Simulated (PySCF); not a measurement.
C$_{4}$H$_{16}$Al$_{2}$N$_{2}$, charge +1, doublet, at a GFN2-xTB geometry of the parent state (such geometries of metal compounds can be far from the true shape) (a state made from the parent by changing its charge; the spin is typed, not shown lowest).

Here is a job for PySCF.
```python
from pyscf import gto, scf, dft

mol = gto.Mole()
mol.atom = '''
    Al    1.23554442    0.02487007   -0.44331905
    Al   -1.22773667   -0.12915149    0.44688127
    N    -0.11116846    1.48478174   -0.05071977
    C    -1.26465958    2.30434760    0.32879150
    C     0.90950603    2.43913357   -0.49082763
    H    -1.01007881    2.99048752    1.14363095
    H    -1.62546985    2.89358035   -0.52108011
    H    -2.08919934    1.66389262    0.67065507
    H     0.55984631    3.02288160   -1.34904614
    H     1.17433981    3.13177650    0.31525542
    H     1.82185954    1.90673576   -0.79262685
    H     2.41612440    0.13418615    0.56988475
    H     1.49748830   -0.03174414   -1.98055384
    N     0.11129554   -1.48647904    0.05077775
    C     0.58111339   -2.22129161    1.21613869
    C    -0.23807591   -2.36036559   -1.05963043
    H    -0.18851339   -2.90321232    1.59461903
    H     1.48178739   -2.80100414    0.98525960
    H     0.82256544   -1.49644135    1.99950535
    H     0.62632964   -2.94432361   -1.39486866
    H    -1.04366848   -3.05057418   -0.78537115
    H    -0.58067066   -1.73433958   -1.88914268
    H    -1.48615328   -0.11964800    1.98572536
    H    -2.40628089   -0.26565743   -0.56539372
'''
mol.basis = 'sto-3g'
mol.charge = 1
mol.spin = 1
mol.verbose = 4
mol.build()

mf = dft.UKS(mol)
mf.xc = 'camb3lyp'
mf.kernel()
```

### Question
What does this run give for the total energy, Mulliken (on the basis functions themselves) charges in atom order, nuclear repulsion energy, HOMO energy, <S^2>, number of basis functions?

### Answer

| Item | Value |
|---|---|
| total energy | -746.883829 Ha |
| Mulliken (on the basis functions themselves) charges in atom order | Al1 0.82, Al2 0.82, N3 -0.27, C4 -0.18, C5 -0.18, H6 0.16, H7 0.16, H8 0.13, H9 0.16, H10 0.16, H11 0.13, H12 -0.19, H13 -0.19, N14 -0.44, C15 -0.16, C16 -0.16, H17 0.10, H18 0.10, H19 0.09, H20 0.10, H21 0.10, H22 0.09, H23 -0.19, H24 -0.19 |
| nuclear repulsion energy | 582.0986 Eh |
| HOMO energy | -11.01 eV |
| <S^2> | 0.754 |
| number of basis functions | 64 |

These values belong to the state on which the SCF converged, which isn't shown to be the lowest.
